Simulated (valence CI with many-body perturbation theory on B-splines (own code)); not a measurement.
# Rf C: electric-dipole lines

Method: relativistic CI+MBPT: three valence electrons over a frozen Dirac-Fock core [He], a basis of 11 s, 11 p, 10 d, 8 f, 5 g, 2 h functions for each j, with the one-electron correlation potential Σ1, the two-electron term Σ2, the three-electron term Σ3, Breit, model QED; selected CI, second order for the rest, scaled by the run's own slope (own B-spline code, finite nucleus).

The last digits are not significant, and no measured levels were compared; by estimate large intervals hold to a few tenths of a per cent, small ones and those within an open d or f shell to about a per cent.

Lines 201 to 250 of 582 in falling wavelength, among levels below 315220 × 10³ cm⁻¹, chosen from the strongest by gf and those to the six lowest levels. Wavelengths and rates use the calculated energies. Electric multipoles are in the length gauge, E1 and E2 with the static RPA response of the core. Weak lines are less certain than strong ones. Lines between different terms over intervals too small for the method are left out, as are lines whose strength nearly cancels. The highest levels of a list are the least certain.

Levels are named by their leading jj configuration (3d3/2^4 stands for four electrons in 3d with j = 3/2), which in mixed levels can hold well under half, so a name can repeat and another be missing. Letters in brackets count levels of one name in rising energy.

```
λ vac (nm)                       Upper                       Lower   A (s⁻¹)  S (a.u.) with core polarisation  S without
    0.3895      (2s 2p1/2 5f7/2) J=5/2  (2s 2p1/2 4d5/2) J=5/2 [b]  2.77e+13                         4.85e-03   4.85e-03
    0.3893  (2s 2p1/2 5f7/2) J=7/2 [a]  (2s 2p1/2 4d5/2) J=5/2 [a]  2.56e+14                         5.96e-02   5.96e-02
    0.3890      (2s 2p1/2 5f7/2) J=9/2      (2s 2p1/2 4d5/2) J=7/2  2.58e+14                         7.49e-02   7.49e-02
    0.3889          (2s^2 5f7/2) J=7/2          (2s^2 4d5/2) J=5/2  2.57e+14                         5.97e-02   5.97e-02
    0.3888  (2s 2p1/2 5f7/2) J=7/2 [b]      (2s 2p1/2 4d5/2) J=7/2  2.09e+13                         4.86e-03   4.86e-03
    0.3809       (2p1/2^2 5d3/2) J=3/2       (2p1/2^2 4p3/2) J=3/2  2.72e+13                         2.97e-03   2.97e-03
    0.3804      (2s 2p1/2 5d3/2) J=5/2      (2s 2p1/2 4p3/2) J=5/2  2.36e+13                         3.84e-03   3.84e-03
    0.3803  (2s 2p1/2 5d3/2) J=3/2 [a]  (2s 2p1/2 4p3/2) J=3/2 [a]  2.66e+13                         2.89e-03   2.89e-03
    0.3796          (2s^2 5d3/2) J=3/2          (2s^2 4p3/2) J=3/2  2.71e+13                         2.93e-03   2.93e-03
    0.3707      (2s 2p1/2 5f5/2) J=3/2      (2s 2p1/2 4d3/2) J=1/2  1.83e+14                         1.84e-02   1.84e-02
    0.3704  (2s 2p1/2 5f5/2) J=5/2 [b]  (2s 2p1/2 4d3/2) J=3/2 [b]  2.01e+14                         3.02e-02   3.02e-02
    0.3704      (2s 2p1/2 5f5/2) J=3/2  (2s 2p1/2 4d3/2) J=3/2 [b]  5.87e+13                         5.89e-03   5.89e-03
    0.3703       (2p1/2^2 5f5/2) J=5/2       (2p1/2^2 4d3/2) J=3/2  2.44e+14                         3.68e-02   3.68e-02
    0.3700  (2s 2p1/2 5f5/2) J=5/2 [a]  (2s 2p1/2 4d3/2) J=3/2 [a]  2.40e+14                         3.60e-02   3.60e-02
    0.3698          (2s^2 5f5/2) J=5/2          (2s^2 4d3/2) J=3/2  2.44e+14                         3.66e-02   3.66e-02
    0.3697      (2s 2p1/2 5f5/2) J=7/2      (2s 2p1/2 4d3/2) J=5/2  2.43e+14                         4.86e-02   4.86e-02
    0.3696  (2s 2p1/2 5f5/2) J=5/2 [b]      (2s 2p1/2 4d3/2) J=5/2  4.00e+13                         5.98e-03   5.98e-03
    0.3681       (2p1/2^2 5d5/2) J=5/2       (2p1/2^2 4p3/2) J=3/2  1.38e+14                         2.04e-02   2.04e-02
    0.3677      (2s 2p1/2 5d5/2) J=3/2      (2s 2p1/2 4p3/2) J=1/2  1.04e+14                         1.02e-02   1.02e-02
    0.3676      (2s 2p1/2 5d5/2) J=7/2      (2s 2p1/2 4p3/2) J=5/2  1.38e+14                         2.71e-02   2.71e-02
    0.3676  (2s 2p1/2 5d5/2) J=5/2 [b]  (2s 2p1/2 4p3/2) J=3/2 [b]  1.17e+14                         1.72e-02   1.72e-02
    0.3676  (2s 2p1/2 5d5/2) J=5/2 [a]  (2s 2p1/2 4p3/2) J=3/2 [a]  1.38e+14                         2.03e-02   2.03e-02
    0.3675      (2s 2p1/2 5d5/2) J=3/2  (2s 2p1/2 4p3/2) J=3/2 [b]  3.24e+13                         3.18e-03   3.18e-03
    0.3675  (2s 2p1/2 5d5/2) J=5/2 [b]      (2s 2p1/2 4p3/2) J=5/2  2.13e+13                         3.12e-03   3.12e-03
    0.3672          (2s^2 5d5/2) J=5/2          (2s^2 4p3/2) J=3/2  1.38e+14                         2.03e-02   2.03e-02
    0.3305      (2s 2p1/2 5p1/2) J=3/2     (2s 2p1/2 4s) J=1/2 [b]  4.44e+13                         3.16e-03   3.16e-03
    0.3296       (2p1/2^2 5p1/2) J=1/2          (2p1/2^2 4s) J=1/2  8.82e+13                         3.12e-03   3.12e-03
    0.3292  (2s 2p1/2 5p1/2) J=1/2 [a]     (2s 2p1/2 4s) J=1/2 [a]  9.86e+13                         3.47e-03   3.47e-03
    0.3292      (2s 2p1/2 5p1/2) J=3/2         (2s 2p1/2 4s) J=3/2  5.69e+13                         4.00e-03   4.00e-03
    0.3287          (2s^2 5p1/2) J=1/2             (2s^2 4s) J=1/2  1.01e+14                         3.56e-03   3.56e-03
    0.3283  (2s 2p1/2 5p1/2) J=1/2 [b]         (2s 2p1/2 4s) J=3/2  8.77e+13                         3.06e-03   3.06e-03
    0.2964  (2s 2p1/2 5d3/2) J=3/2 [b]  (2s 2p1/2 4p1/2) J=1/2 [b]  3.76e+13                         1.94e-03   1.94e-03
    0.2954       (2p1/2^2 5d3/2) J=3/2       (2p1/2^2 4p1/2) J=1/2  6.71e+13                         3.41e-03   3.41e-03
    0.2952          (2s^2 5d3/2) J=3/2          (2s^2 4p1/2) J=1/2  6.73e+13                         3.42e-03   3.42e-03
    0.2951  (2s 2p1/2 5d3/2) J=3/2 [a]  (2s 2p1/2 4p1/2) J=1/2 [a]  6.52e+13                         3.31e-03   3.31e-03
    0.2950      (2s 2p1/2 5d3/2) J=5/2      (2s 2p1/2 4p1/2) J=3/2  6.72e+13                         5.11e-03   5.11e-03
    0.2948  (2s 2p1/2 5d3/2) J=3/2 [b]      (2s 2p1/2 4p1/2) J=3/2  2.92e+13                         1.48e-03   1.48e-03
    0.2924      (2s 2p1/2 5p3/2) J=5/2         (2s 2p1/2 4s) J=3/2  2.11e+13                         1.56e-03   1.56e-03
    0.2063       (2p1/2^2 4p1/2) J=1/2       (2p1/2^2 3d3/2) J=3/2  1.45e+14                         1.26e-03   1.26e-03
    0.2061  (2s 2p1/2 4p1/2) J=1/2 [a]  (2s 2p1/2 3d3/2) J=3/2 [a]  1.41e+14                         1.22e-03   1.22e-03
    0.2061      (2s 2p1/2 4p1/2) J=3/2      (2s 2p1/2 3d3/2) J=5/2  1.09e+14                         1.88e-03   1.87e-03
    0.2061          (2s^2 4p1/2) J=1/2          (2s^2 3d3/2) J=3/2  1.45e+14                         1.26e-03   1.26e-03
    0.2057         (2s 2p1/2 4s) J=3/2  (2s 2p1/2 3p3/2) J=3/2 [b]  8.60e+13                         1.48e-03   1.48e-03
    0.2055          (2p1/2^2 4s) J=1/2       (2p1/2^2 3p3/2) J=3/2  3.72e+14                         3.19e-03   3.19e-03
    0.2054     (2s 2p1/2 4s) J=1/2 [a]  (2s 2p1/2 3p3/2) J=3/2 [a]  3.86e+14                         3.31e-03   3.31e-03
    0.2054     (2s 2p1/2 4s) J=1/2 [b]      (2s 2p1/2 3p3/2) J=1/2  1.69e+14                         1.45e-03   1.45e-03
    0.2054         (2s 2p1/2 4s) J=3/2      (2s 2p1/2 3p3/2) J=5/2  2.93e+14                         5.01e-03   5.01e-03
    0.2052     (2s 2p1/2 4s) J=1/2 [b]  (2s 2p1/2 3p3/2) J=3/2 [b]  2.21e+14                         1.89e-03   1.89e-03
    0.2052             (2s^2 4s) J=1/2          (2s^2 3p3/2) J=3/2  3.94e+14                         3.36e-03   3.36e-03
    0.1922      (2s 2p1/2 4p3/2) J=5/2      (2s 2p1/2 3d5/2) J=7/2  4.87e+13                         1.02e-03   1.02e-03
```

Time and hardware: the run behind this took 70 s on one thread of Arm Neoverse V2. The host was shared with other jobs.
